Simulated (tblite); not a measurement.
Parent: `[F:1][Si@@H:2]1[CH2:3][CH2:4][C:5](=[S:6])[CH2:7]1` with F1–Si2–C3–C4 -103°, Si2–C3–C4–C5 -30°, C3–C4–C5–S6 -134°, C4–C5–C7–Si2 -33°, C4H7FSSi.

Structures optimised with GFN2-xTB, isolated species. One conformer each, not checked by frequencies here.

| coordinate of the parent | value |
| --- | --- |
| F1–Si2 | 1.618 Å |
| Si2–C3 | 1.903 Å |
| C3–C4 | 1.540 Å |
| C4–C5 | 1.497 Å |
| C5=S6 | 1.621 Å |
| C5–C7 | 1.489 Å |
| Si2–C7 | 1.906 Å |
| F1–Si2–C3 | 111.0° |
| F1–Si2–C7 | 109.8° |
| C3–Si2–C7 | 93.8° |
| Si2–C3–C4 | 105.4° |
| C3–C4–C5 | 108.9° |
| C4–C5–S6 | 123.5° |
| C4–C5–C7 | 112.9° |
| S6–C5–C7 | 123.6° |
| Si2–C7–C5 | 104.4° |

Q: How does the shared frame change in `[F:1][C@@H:2]1[CH2:3][Si@@H:4]([F:5])[CH2:6][C:7]1=[S:8]` with F1–C2–C3–Si4 -79°, C2–C3–Si4–F5 -128°, C3–Si4–C6–C7 -12°, Si4–C6–C7–S8 -135°, C4H6F2SSi? Atoms pair as F1 = F5, Si2 = Si4, C3 = C3, C4 = C2, C5 = C7, S6 = S8, C7 = C6 (parent first).

A: 
| parent | relative | value in the relative | change |
| --- | --- | --- | --- |
| F1–Si2 | F5–Si4 | 1.613 Å | -0.005 |
| Si2–C3 | Si4–C3 | 1.907 Å | +0.004 |
| C3–C4 | C3–C2 | 1.531 Å | -0.009 |
| C4–C5 | C2–C7 | 1.508 Å | +0.011 |
| C5=S6 | C7=S8 | 1.617 Å | -0.004 |
| C5–C7 | C7–C6 | 1.483 Å | -0.006 |
| Si2–C7 | Si4–C6 | 1.915 Å | +0.009 |
| F1–Si2–C3 | F5–Si4–C3 | 109.4° | -1.6 |
| F1–Si2–C7 | F5–Si4–C6 | 110.2° | +0.4 |
| C3–Si2–C7 | C3–Si4–C6 | 93.7° | -0.1 |
| Si2–C3–C4 | Si4–C3–C2 | 103.7° | -1.7 |
| C3–C4–C5 | C3–C2–C7 | 106.4° | -2.5 |
| C4–C5–S6 | C2–C7–S8 | 122.6° | -0.9 |
| C4–C5–C7 | C2–C7–C6 | 111.3° | -1.6 |
| S6–C5–C7 | S8–C7–C6 | 125.7° | +2.1 |
| Si2–C7–C5 | Si4–C6–C7 | 102.8° | -1.6 |

Of the parent's bonds, C4–C5 changes most (+0.011 Å). Bonds of the relative outside the shared frame: F1–C2 1.388 Å. Point group C1 → C1.

Q: How does the shared frame change in `[CH2:1]=[CH:2][C@@H:3]1[CH2:4][Si@H:5]([F:6])[CH2:7][C:8]1=[S:9]` with C1–C2–C3–C4 21°, C2–C3–C4–Si5 -92°, C3–C4–Si5–F6 108°, C4–Si5–C7–C8 -16°, Si5–C7–C8–S9 -143°, C6H9FSSi? Atoms pair as F1 = F6, Si2 = Si5, C3 = C4, C4 = C3, C5 = C8, S6 = S9, C7 = C7 (parent first).

A: 
```
   parent   relative  value in the relative  change
   F1–Si2     F6–Si5                1.618 Å   0.000
   Si2–C3     Si5–C4                1.901 Å  -0.002
    C3–C4      C4–C3                1.540 Å   0.000
    C4–C5      C3–C8                1.509 Å  +0.012
    C5=S6      C8=S9                1.621 Å   0.000
    C5–C7      C8–C7                1.486 Å  -0.003
   Si2–C7     Si5–C7                1.904 Å  -0.002
F1–Si2–C3  F6–Si5–C4                 112.2°    +1.2
F1–Si2–C7  F6–Si5–C7                 110.5°    +0.7
C3–Si2–C7  C4–Si5–C7                  93.7°    -0.1
Si2–C3–C4  Si5–C4–C3                 106.4°    +1.0
 C3–C4–C5   C4–C3–C8                 108.4°    -0.5
 C4–C5–S6   C3–C8–S9                 122.9°    -0.6
 C4–C5–C7   C3–C8–C7                 113.1°    +0.2
 S6–C5–C7   S9–C8–C7                 123.9°    +0.3
Si2–C7–C5  Si5–C7–C8                 104.0°    -0.4
```

Of the parent's bonds, C4–C5 changes most (+0.012 Å). Bonds of the relative outside the shared frame: C1=C2 1.320, C2–C3 1.509 Å. Point group C1 → C1.

Q: How does the shared frame change in `[F:1][Si@@H:2]1[CH2:3][C:4](=[S:5])[C@@H:6]([S:7][SiH3:8])[CH2:9]1` with C4–C6–S7–Si8 -76°, F1–Si2–C3–C4 -112°, Si2–C3–C4–S5 157°, C3–C4–C6–S7 -76°, C4–C6–C9–Si2 -35°, C4H9FS2Si2? Atoms pair as F1 = F1, Si2 = Si2, C3 = C9, C4 = C6, C5 = C4, S6 = S5, C7 = C3 (parent first).

A: 
| parent | relative | value in the relative | change |
| --- | --- | --- | --- |
| F1–Si2 | F1–Si2 | 1.617 Å | -0.001 |
| Si2–C3 | Si2–C9 | 1.899 Å | -0.004 |
| C3–C4 | C9–C6 | 1.525 Å | -0.015 |
| C4–C5 | C6–C4 | 1.487 Å | -0.010 |
| C5=S6 | C4=S5 | 1.626 Å | +0.005 |
| C5–C7 | C4–C3 | 1.492 Å | +0.003 |
| Si2–C7 | Si2–C3 | 1.905 Å | -0.001 |
| F1–Si2–C3 | F1–Si2–C9 | 109.8° | -1.2 |
| F1–Si2–C7 | F1–Si2–C3 | 110.1° | +0.3 |
| C3–Si2–C7 | C9–Si2–C3 | 93.8° | 0.0 |
| Si2–C3–C4 | Si2–C9–C6 | 104.0° | -1.4 |
| C3–C4–C5 | C9–C6–C4 | 109.7° | +0.8 |
| C4–C5–S6 | C6–C4–S5 | 122.2° | -1.3 |
| C4–C5–C7 | C6–C4–C3 | 113.8° | +0.9 |
| S6–C5–C7 | S5–C4–C3 | 123.9° | +0.3 |
| Si2–C7–C5 | Si2–C3–C4 | 105.1° | +0.7 |

Of the parent's bonds, C3–C4 changes most (-0.015 Å). Bonds of the relative outside the shared frame: C6–S7 1.855, S7–Si8 2.153 Å. Point group C1 → C1.

Q: How does the shared frame change in `[F:1][CH:2]([F:3])[C@@H:4]1[CH2:5][Si@@H:6]([F:7])[CH2:8][C:9]1=[S:10]` with F1–C2–C4–C5 54°, C2–C4–C5–Si6 -86°, C4–C5–Si6–F7 -132°, C5–Si6–C8–C9 0°, Si6–C8–C9–S10 -160°, C5H7F3SSi? Atoms pair as F1 = F7, Si2 = Si6, C3 = C5, C4 = C4, C5 = C9, S6 = S10, C7 = C8 (parent first).

A: 
```tsv
parent	relative	value in the relative	change
F1–Si2	F7–Si6	1.616 Å	-0.002
Si2–C3	Si6–C5	1.901 Å	-0.002
C3–C4	C5–C4	1.534 Å	-0.006
C4–C5	C4–C9	1.508 Å	+0.011
C5=S6	C9=S10	1.621 Å	0.000
C5–C7	C9–C8	1.489 Å	0.000
Si2–C7	Si6–C8	1.906 Å	0.000
F1–Si2–C3	F7–Si6–C5	109.4°	-1.6
F1–Si2–C7	F7–Si6–C8	109.9°	+0.1
C3–Si2–C7	C5–Si6–C8	93.6°	-0.2
Si2–C3–C4	Si6–C5–C4	105.1°	-0.3
C3–C4–C5	C5–C4–C9	109.4°	+0.5
C4–C5–S6	C4–C9–S10	121.6°	-1.9
C4–C5–C7	C4–C9–C8	114.3°	+1.4
S6–C5–C7	S10–C9–C8	124.2°	+0.6
Si2–C7–C5	Si6–C8–C9	106.2°	+1.8
```

Of the parent's bonds, C4–C5 changes most (+0.011 Å). Bonds of the relative outside the shared frame: F1–C2 1.358, C2–F3 1.352, C2–C4 1.530 Å. Point group C1 → C1.

The numbers are calculated, not measured.

Cost: 5 timed runs behind this (GFN2-xTB geometry optimisation; inputs of 14 to 18 atoms) took 0.84 to 1.9 s of wall time each (median 1.5 s), on one thread of Arm Neoverse N1. The hosts were shared with other jobs, which can slow a run.
